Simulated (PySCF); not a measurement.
BrF2HOSi. Atoms are numbered in the order given.

```xyz
6

O      1.5381    -1.3390     0.0000
Si    -0.0009    -0.8007     0.0000
F     -0.8081    -1.3461     1.2796
F     -0.8081    -1.3461    -1.2796
Br     0.0159     1.3841     0.0000
H      1.6954    -2.2919     0.0000
```

Coordinates come from a B3LYP-D3(BJ)/def2-SVP optimisation. The structure was generated by enumeration, and PubChem lists no compound with its InChIKey, so it may never have been made. The values are those of a single conformer.

All values below come from r2SCAN/def2-TZVP (PySCF).

ESP charges are fitted to the potential on shells at 1.4 to 2.0 van der Waals radii. Atomic charges (e):

```csv
atom,Löwdin,ESP fit,Mulliken,IAO,meta-Löwdin
O1,-0.08,-0.60,-0.50,-0.79,-0.74
Si2,-0.43,0.56,…,1.67,1.56
F3,0.02,-0.20,-0.29,-0.52,-0.49
F4,0.02,-0.20,-0.29,-0.52,-0.49
Br5,0.27,-0.03,…,-0.23,-0.22
H6,0.20,0.48,…,0.39,0.37
```

Task: What belongs in the gaps? (An estimate is asked for; the answer gives what the named calculation found.)

Result: 
- Si2, Mulliken: 0.90
- Br5, Mulliken: -0.16
- H6, Mulliken: 0.34

Computed Mayer and Wiberg (Löwdin basis) orders of the bonds:
| bond | Mayer | Wiberg |
|---|---|---|
| O1–Si2 | 1.28 | 1.74 |
| Si2–F3 | 1.13 | 1.71 |
| Si2–F4 | 1.13 | 1.71 |
| Si2–Br5 | 1.23 | 1.83 |
| O1–H6 | 0.86 | 1.00 |
